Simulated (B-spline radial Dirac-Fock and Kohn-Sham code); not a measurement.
Cf⁷⁺: photoemission with 2360 eV photons

System: californium as Cf⁷⁺ in the configuration [Rn] 5f5.

The run's input, task.json:

```json
{"items": [{
  "Z": 98,
  "q": 7,
  "cfg": [[1, 0, 2], [2, 0, 2], [2, 1, 6], [3, 0, 2], [3, 1, 6], [3, 2, 10], [4, 0, 2], [4, 1, 6], [4, 2, 10], [4, 3, 14], [5, 0, 2], [5, 1, 6], [5, 2, 10], [5, 3, 5], [6, 0, 2], [6, 1, 6]],
  "A": 251,
  "rrms": 5.8435,
  "do": ["binding", "quiet", "photo", "scan"],
  "hv": [41.2, 42.1, 54.8, 77.6, 120.0, 204.0, 249.0, 331.0, 468.0, 2360.0, 2700.0, 4440.0, 6440.0, 8410.0, 9790.0, 12100.0, 19300.0, 25800.0, 26400.0, 47200.0, 50200.0, 73000.0, 93600.0, 118000.0]
}]}
```

Run with: `python xray_run.py task.json out`

These are calculated numbers from a radial finite-basis atomic code; the model is the independent-particle Dirac-Slater model, thresholds from Dirac-Fock. The asymmetry parameter β is from the dipole term alone. Kinetic energies are from the vacuum level. Open shells are spread statistically over j, without multiplet splitting.

The last column is dσ/dΩ = σ/(4π) · [1 − (β/2) P₂(cos θ)] at θ = 90° from the beam of unpolarised light.

```csv
subshell,electrons,binding (eV),kinetic (eV),σ (kb),β,dσ/dΩ (kb/sr)
4s,2,1943.3,416.7,15.8,1.37,1.69
4p1/2,2,1752.3,607.7,15.2,0.93,1.49
4p3/2,4,1419.0,941.0,65.1,1.08,6.57
4d3/2,4,1118.0,1242.0,91.0,0.91,8.89
4d5/2,6,1058.1,1301.9,133,1.17,13.7
4f5/2,6,660.0,1700.0,114,1.03,11.4
4f7/2,8,644.1,1715.9,?,?,?
5s,2,541.4,1818.6,5.79,1.55,0.639
5p1/2,2,461.3,1898.7,5.67,1.49,0.620
5p3/2,4,376.6,1983.4,18.4,1.40,1.98
5d3/2,4,255.4,2104.6,20.0,1.21,2.07
5d5/2,6,242.4,2117.6,28.5,1.38,3.05
5f5/2,2.14,112.6,2247.4,5.25,1.13,0.536
5f7/2,2.86,110.6,2249.4,6.56,1.12,0.668
6s,2,162.4,2197.6,1.49,1.58,0.165
6p1/2,2,133.0,2227.0,1.36,1.56,0.150
6p3/2,4,114.2,2245.8,4.12,1.45,0.447
```

Q: What are σ and β for 4f7/2?

A: σ = 143 kb, the largest of all subshells and 21 % of the total, and β = 1.03, which gives dσ/dΩ = 14.3 kb/sr.

Run: 6.1 s of CPU time on 1 thread of Neoverse-V2 (shared host), peak memory 0.41 GiB.
